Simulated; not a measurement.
`[AlH2][BH]Cl` + `C[SeH]` → `C[Se]BCl` + `[AlH3]` at 600 K and 1 bar (cleavage of the B–Al bond).

Isolated molecules relaxed with PBE0-D4/def2-TZVP; ΔE leaves out vibrations. CCSD(T)/CBS is the MP2 limit (def2-TZVPP, def2-QZVPP) plus CCSD(T) − MP2 in def2-TZVPP, frozen cores. This one scheme is used for every species. For Se outer-core shells are correlated without core-valence functions, which leaves a few kJ/mol of doubt a bond. Scalar relativity is left out up to krypton. Each species was taken in one conformer, which may not be the lowest.

| species | CCSD(T)/CBS energy (Eh) | H − E (kJ/mol) | S (J/(mol·K)) |
| --- | --- | --- | --- |
| `[AlH2][BH]Cl` | -728.37691 | 111.9 | 367.9 |
| `C[SeH]` | -2441.15625 | 149.5 | 312.9 |
| `C[Se]BCl` | -2925.79549 | 185.9 | 408.6 |
| `[AlH3]` | -243.78045 | 74.2 | 242.3 |

H − E and S are ideal-gas, rigid-rotor, harmonic terms from PBE0-D4/def2-TZVP, for one conformer and one mirror image of each species. 1 Eh = 2625.50 kJ/mol, R = 8.31446 J/(mol·K).

**Question.** By hand: ΔE, ΔH, ΔS and ΔG.

**Answer.** ΔE = (-2925.79549) + (-243.78045) − (-728.37691) − (-2441.15625) = -0.04278 Eh = -112.3 kJ/mol. Δ(H − E) = 185.9 + 74.2 − 111.9 − 149.5 = -1.3, so ΔH = -113.6 kJ/mol. ΔS = 408.6 + 242.3 − 367.9 − 312.9 = -29.9 J/(mol·K). ΔG = -113.6 − 600 × (-29.9)/1000 = -95.7 kJ/mol.

**Question.** By hand: the equilibrium constant, and the temperature at which ΔG would vanish if ΔH and ΔS stayed fixed.

**Answer.** log₁₀ K = −ΔG/(RT ln 10) = 8.3. ΔG = 0 at ΔH/ΔS = 3799 K, far beyond where these terms or the molecules hold.

ΔH outweighs TΔS. A doubt of 5 kJ/mol in ΔE shifts log₁₀ K by 0.4 here. Other conformers and mirror images would add mixing entropy, several J/(mol·K) or more a flexible species. These are equilibria of isolated gas molecules and say nothing of rates. Largest T1 diagnostic: 0.013 (customary marks: 0.02 for closed shells, 0.045 for open ones).

Wall times of runs on species here (4 to 8 atoms): PBE0-D4/def2-TZVPP single point (4 runs), 0.35 to 2.4 s each on 2 to 4 threads; CCSD(T)/def2-QZVPP single point, 4.9 s on 2 threads; MP2/def2-QZVPP single point (3 runs), 8.5 to 14 s each on 2 to 4 threads; PBE0-D4/def2-TZVP relaxation (4 runs), 1.1 to 76 s each on 2 to 4 threads; CCSD(T)/def2-TZVPP single point (4 runs), 0.85 to 75 s each on 2 to 4 threads; PBE0-D4/def2-TZVP vibrational analysis (4 runs), 6 to 91 s each on 2 to 4 threads. The processor was Arm Neoverse V1 (where recorded). Some hosts were shared, so the times are rough. The program was a development build.
